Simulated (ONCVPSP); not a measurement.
## Plane-wave convergence, ONCV potential for zinc (Zn)

```json
{"Element": "Zn", "Generator": "ONCVPSP 4.0.1", "Type": "optimised norm-conserving Vanderbilt (ONCV)", "Functional": "PBEsol", "Relativity": "scalar-relativistic", "Frozen core": "[Ne]", "Valence charge": "20", "Reference configuration": "3s2 3p6 3d10 4s1.5 4p0.5", "Partial waves": "3s+4s: rc 1.25 bohr, ncon 3, nbas 6, qcut 12.5 1/bohr, 2 projectors; 3p+4p: rc 1.10 bohr, ncon 4, nbas 8, qcut 11.9 1/bohr, 3 projectors, debl 0.9 Ha; 3d: rc 1.20 bohr, ncon 3, nbas 6, qcut 15.6 1/bohr, 1 projector", "Local potential": "polynomial inside 0.90 bohr (lpopt 2, dvloc0 0 Ha)", "Core correction": "Teter function, parameters optimised by the program"}
```

Task: For each optimised wave give the share of its norm inside rc, the residual kinetic energy above qcut (Ha) and the cutoffs (Ha) for errors of 10, 1, 0.1 and 0.01 mHa per electron.

Result:

| wave | norm inside rc | residual KE | 10 mHa | 1 mHa | 0.1 mHa | 0.01 mHa |
| --- | --- | --- | --- | --- | --- | --- |
| 3s | 0.970 | 7.2e-08 | 23.6 | 38.0 | 46.9 | 53.6 |
| 4s | 0.053 | 2.0e-09 | 10.6 | 33.3 | 46.2 | 55.9 |
| 3p | 0.901 | 1.4e-06 | 39.7 | 49.9 | 58.2 | 65.0 |
| 4p | 0.012 | 4.8e-08 | 21.9 | 34.5 | 45.6 | 55.0 |
| p projector 3 | 0.027 | 1.3e-07 | 27.4 | 39.5 | 49.9 | 58.4 |
| 3d | 0.780 | 2.9e-07 | 63.8 | 75.4 | 84.7 | 91.3 |

The occupied waves need 75 Ha and 85 Ha for 1 and 0.1 mHa. 1 of 4 tests not solved or not reliable.

The ONCVPSP run behind this took 7.6 s (wall time) on one thread (processor not recorded).
